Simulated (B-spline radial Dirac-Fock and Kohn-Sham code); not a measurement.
# Total and shell-resolved photoionisation of Hs⁷⁺

System: the Hs⁷⁺ ion, configuration [Rn] 5f14 6d1 (predicted ground configuration).

These are calculated numbers from a B-spline atomic structure program; the model is Dirac-Hartree-Slater photoionisation with all multipoles and Dirac-Fock thresholds.

Computed thresholds (eV): K 173130.9, L1 34865.0, L2 33807.3, L3 25089.8, M1 9395.6, M2 8904.1, M3 6799.5, M4 6053.5, M5 5680.9, N1 2732.1, N2 2497.7, N3 1902.8, N4 1540.7, N5 1440.7, N6 963.7, N7 935.5, O1 761.3, O2 658.2, O3 496.1, O4 344.7, O5 320.9, O6 143.0, O7 138.6, P1 205.8, P2 167.6, P3 133.0, P4 90.81, P5 87.95.

| photon energy (eV) | total (b) | K (%) | L (%) | M (%) | N (%) | O (%) | P (%) |
| --- | --- | --- | --- | --- | --- | --- | --- |
| 97.8 | 189600 | – | – | – | – | – | 100.0 |
| 154 | 2.075e+07 | – | – | – | – | 98.7 | 1.3 |
| 201 | 5.016e+06 | – | – | – | – | 92.6 | 7.4 |
| 790 | 966200 | – | – | – | – | 95.5 | 4.5 |
| 1220 | 2.917e+06 | – | – | – | 80.7 | 18.5 | 0.8 |
| 1320 | 2.476e+06 | – | – | – | 79.9 | 19.3 | 0.9 |
| 1670 | 1.909e+06 | – | – | – | 82.4 | 16.8 | 0.8 |
| 2560 | 832300 | – | – | – | 82.1 | 17.0 | 0.9 |
| 3310 | 476200 | – | – | – | 81.6 | 17.3 | 1.1 |
| 3440 | 436000 | – | – | – | 81.5 | 17.4 | 1.1 |
| 5320 | 156900 | – | – | – | 80.1 | 18.4 | 1.5 |
| 6080 | 341800 | – | – | 66.6 | 26.6 | 6.2 | 0.5 |
| 8290 | 180900 | – | – | 70.4 | 23.4 | 5.7 | 0.6 |
| 26600 | 23370 | – | 55.2 | 32.5 | 9.4 | 2.5 | 0.4 |
| 49400 | 8022 | – | 73.4 | 19.2 | 5.5 | 1.5 | 0.3 |
| 50500 | 7589 | – | 73.5 | 19.2 | 5.5 | 1.5 | 0.3 |
| 51700 | 7152 | – | 73.5 | 19.2 | 5.5 | 1.5 | 0.3 |
| 58600 | 5205 | – | 73.7 | 19.0 | 5.5 | 1.5 | 0.3 |
| 74900 | 2775 | – | 74.0 | 18.8 | 5.4 | 1.5 | 0.3 |
| 78100 | 2491 | – | 74.0 | 18.8 | 5.4 | 1.5 | 0.3 |
| 158000 | 400.5 | – | 74.3 | 18.6 | 5.3 | 1.5 | 0.3 |

Run: 8.3 s of CPU time on 1 thread of Neoverse-V1 (shared host), peak memory 0.44 GiB.
